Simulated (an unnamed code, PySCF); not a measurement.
This PySCF input computes a CCSD(T)/cc-pVDZ energy:

```python
from pyscf import gto, scf, mp, cc as ccmod

mol = gto.M(
    atom='''
    B     0.11956204    0.20438511    0.05739984
    H    -1.03969664   -0.32502172    0.16632257
    H    -0.18756538   -0.93286924    0.55573881
    H     0.62945182    0.23596541   -1.00906060
    ''',
    basis='cc-pvdz',
    charge=0,
    spin=2,
    verbose=4,
)

mf = scf.UHF(mol)
mf.conv_tol = 1e-10
mf.max_cycle = 100
mf.kernel()
mo, _, stable, _ = mf.stability(return_status=True)
if not stable:
    mf.kernel(mf.make_rdm1(mo, mf.mo_occ))
mp2 = mp.MP2(mf, frozen=1).run()
cc = ccmod.CCSD(mf, frozen=1)
cc.max_cycle = 100
cc.kernel()
et = cc.ccsd_t()
print(f'E(CCSD(T)) = {cc.e_tot + et:.9f}')
```

Task: Write the same calculation for the unnamed code and say what it gives.

Result: 
Unnamed-code input:
```yaml
crystal:
  periodic: [false, false, false]
  atoms:
    - {symbol: B, position_ang: [0.11956204, 0.20438511, 0.05739984]}
    - {symbol: H, position_ang: [-1.03969664, -0.32502172, 0.16632257]}
    - {symbol: H, position_ang: [-0.18756538, -0.93286924, 0.55573881]}
    - {symbol: H, position_ang: [0.62945182, 0.23596541, -1.00906060]}
basis:
  gaussian:
    orbitals: cc-pVDZ
magnetization: {spin_polarized: true, initial_magnetization: 2}
correlation: {method: ccsd_t, electrons: outside_noble_gas}
```
For this triplet BH3 (the molecule's ground state is a singlet) it gives -26.36915 Eh, and PySCF -26.36915 Eh, a difference of 0.00 mEh.
